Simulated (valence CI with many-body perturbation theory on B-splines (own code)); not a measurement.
Which ion has this spectrum?

A relativistic CI+MBPT calculation for an atom or ion with 39 electrons gives these levels (cm⁻¹):

```tsv
J	Parity	E	g
3/2	even	0	0.74
5/2	even	341322	1.06
3/2	even	363815	1.16
9/2	even	384239	1.03
7/2	even	384465	1.04
1/2	even	386173	1.80
5/2	even	479816	1.22
7/2	even	718394	1.13
9/2	even	739581	1.13
3/2	even	756152	1.11
1/2	even	768525	1.53
5/2	even	770930	1.32
11/2	even	778084	1.08
5/2	even	810207	1.08
```

The energies are calculated, and their last digits are not significant.

Q: Which is it?
A. Fr48+
B. Ra49+
C. Th51+
D. Ac50+

A: B. Ra49+, ground level (4d3/2^3) J=3/2.

Run time: the calculation behind this needed 41 s of wall time on one thread of Intel Xeon at 2.3 GHz. The host was shared with other jobs, which can slow a run.
